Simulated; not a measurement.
The americium ion Am26+, configuration [Xe] 4f14 5d1.

Calculated with a radial shooting solver on a logarithmic mesh with Libxc functionals: scalar-relativistic Kohn-Sham, LB94 model potential, spin-polarised, spherical densities, finite nucleus; open shells are filled with parallel spins first (spin-orbit coupling, left out, can overturn this in heavy ions); Fermi nuclear charge, rms radius 5.9048 fm.

Energy parts (eV):
part                   energy
kinetic             978808.62
electron-nucleus  -2040308.73
Hartree             255242.23
(The LB94 potential has no energy functional, so no total or exchange-correlation energy is given.)

Orbitals (lengths in bohr, moments of r in powers of bohr):
orbital  occ.  eigenvalue (eV)      <r>       <r^4>
1s up       1        -126476.6  0.01299   1.640e-07
1s down     1        -126476.6  0.01299   1.640e-07
2s up       1        -24530.73  0.05450  0.00002206
2s down     1        -24530.63  0.05450  0.00002206
2p up       3        -20287.26  0.05122  0.00002072
2p down     3        -20287.18  0.05122  0.00002072
3s up       1        -6771.785   0.1406   0.0007737
3s down     1        -6771.657   0.1406   0.0007737
3p up       3        -5602.185   0.1455   0.0009423
3p down     3        -5602.062   0.1455   0.0009423
3d up       5        -4635.086   0.1324   0.0007285
3d down     5        -4634.865   0.1324   0.0007285
4s up       1        -2246.409   0.3028     0.01522
4s down     1        -2246.141   0.3029     0.01523
4p up       3        -1863.691   0.3268     0.02118
4p down     3        -1863.515   0.3268     0.02120
4d up       5        -1495.073   0.3369     0.02571
4d down     5        -1494.953   0.3370     0.02573
4f up       7        -1112.255   0.3264     0.02611
4f down     7        -1112.178   0.3265     0.02613
5s up       1        -982.1117   0.5950      0.2122
5s down     1        -982.2660   0.5946      0.2117
5p up       3        -848.2881   0.6525      0.3090
5p down     3        -848.1963   0.6519      0.3081
5d up       1        -709.1486   0.7103      0.4452
5d down     0        -708.8581   0.7096      0.4440

The highest occupied level is 5d up at -709.15 eV. For comparison, the ionisation energy in NIST's Atomic Spectra Database is 711 eV (theoretical). In exact Kohn-Sham theory the highest level is minus the ionisation energy; the functional's error, spin-orbit coupling or QED terms that a run lacks, the filling of open shells and the uncertainty of a tabulated value can all part the two. The density falls to 0.001 e/bohr^3 at r = 1.53 bohr. Spin moment in Bohr magnetons: 1.

The run behind this took 0.34 s of wall time on one thread (processor not recorded).
